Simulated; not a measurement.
Reaction (formal hydrolysis of a Zn–O bond): `C[O][Zn][O][SiH3]` + H₂O → `C[O][Zn][OH]` + silanol

Computed with an electronic-structure code on PBE0-D4/def2-TZVP structures; ΔE is electronic, products minus reactants. CBS: MP2 limit from def2 TZ/QZ plus the TZ coupled-cluster correction, frozen cores. This one scheme is used for every species. DFT in def2-TZVPP. Scalar relativity is left out up to krypton. Each species was taken in one conformer, which may not be the lowest.

```csv
level,ΔE (kJ/mol)
PBE0-D4,21.4
ωB97X-V,21.4
```

Q: What does CCSD(T)/CBS give? (Estimate.)

A: Computed: +25.7 kJ/mol. The listed levels differ from it by -4.3, -4.3 kJ/mol.

Largest T1 diagnostic among the species: 0.017.

In def2-TZVPP, CCSD(T) changes the Hartree–Fock value by −4.9 kJ/mol (the triples alone add −0.8 kJ/mol) and MP2 by −5.7 kJ/mol. From PBE to PBE0 (25 % exact exchange), in def2-TZVPP and without D4, ΔE moves by +6.3 kJ/mol.

Wall times of runs on species here: PBE0-D4/def2-TZVP vibrational analysis (4 runs), 0.8 to 81 s each. They ran on 2 to 4 threads of AMD EPYC 7R13 or Arm Neoverse V1 (where recorded), plus one NVIDIA H100 GPU for one of the runs. Some shared hosts and GPUs; development build.
